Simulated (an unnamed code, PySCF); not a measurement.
In(Cl)2(OH)(NH3) (Cl₂H₄InNO), SMILES N.[OH][In]([Cl])[Cl] (of its parts, which are bonded in the computed structure), neutral, multiplicity 1. Atoms are numbered in the order given.

```xyz
9

In    -0.1284     0.1709    -0.0554
Cl     2.1135     0.9481     0.0075
Cl    -0.7931    -1.3328     1.6567
O     -1.5245     1.2269    -1.0545
H     -1.8560     1.9944    -0.5698
N     -0.0364    -1.2531    -1.8638
H     -0.7127    -0.8759    -2.5333
H     -0.3064    -2.2094    -1.6244
H      0.8870    -1.2713    -2.3014
```

Geometry: B3LYP-D3(BJ)/def2-SVP. The structure was generated by enumeration; whether it is a known compound was not checked. The def2 effective core potentials stand for the cores of In; spin–orbit coupling is left out. One conformer was computed; it need not be the lowest.

Two levels are set side by side: PBE-D3(BJ)/def2-SVP (unnamed code) and B3LYP-D3(BJ)/def2-SVP (unnamed code). Each level has its own optimised geometry; the coordinates shown are those of the second. Frequencies come from the Hessian of PySCF at each geometry. Differences are taken from unrounded values.

```
quantity                            B3LYP-D3(BJ)  PBE-D3(BJ)  PBE-D3(BJ) minus B3LYP-D3(BJ)
----------------------------------  ------------  ----------  -----------------------------
mean bond length (Å)                       1.638       1.646                          0.008
bond In1–Cl2 (Å)                           2.374       2.380                          0.006
bond In1–Cl3 (Å)                           2.374       2.380                          0.006
bond In1–O4 (Å)                            2.016       2.030                          0.015
bond In1–N6 (Å)                            2.304       2.311                          0.007
bond O4–H5 (Å)                             0.966       0.976                          0.009
bond N6–H7 (Å)                             1.024       1.030                          0.007
bond N6–H8 (Å)                             1.022       1.029                          0.007
bond N6–H9 (Å)                             1.022       1.029                          0.007
highest harmonic wavenumber (cm⁻¹)          3842        3728                           -114
mean harmonic wavenumber (cm⁻¹)             1107        1079                            -29
zero-point energy (kcal/mol)               33.24       32.38                          -0.86
```

GGA bonds tend to be longer and softer than those of functionals with exact exchange. Differences between two approximate levels are no errors against the true value.
